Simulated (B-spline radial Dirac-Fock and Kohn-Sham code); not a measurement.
## Satellites and hypersatellites of the K lines of Th

System: the Th atom, [Rn] 6d3 7s1 (an excited configuration).

Level of theory: Dirac-Fock energy differences between relaxed states, corrected for Breit and QED terms; a radial B-spline solver. Each two-hole energy is an average over J within one jj subconfiguration, not an observable level; in light atoms, where LS coupling holds, the j-resolved values are not observed lines, and for a K spectator the Kα1 hypersatellite is nearly forbidden. Electron correlation is not included.

Lines without a spectator: Kα2 (K-L2) 89949.8 eV, Kα1 (K-L3) 93342.3 eV, Kβ3 (K-M2) 104804.7 eV, Kβ1 (K-M3) 105588.8 eV. Shifts in eV with one spectator hole (a dash: not computed, or left out as unreliable):

```tsv
spectator hole	Kα2	Kα1	Kβ3	Kβ1
K (1s)	+1347.5	+1507.4	+1761.9	+1800.3
L2 (2p1/2)	+187.8	+270.1	–	+471.2
L3 (2p3/2)	+110.2	+132.9	+300.5	–
M2 (3p1/2)	–	+45.9	+79.0	+94.7
M3 (3p3/2)	+18.34	–	+56.3	+59.1
M4 (3d3/2)	+5.28	+2.60	–	–
M5 (3d5/2)	-1.07	+4.42	–	–
```
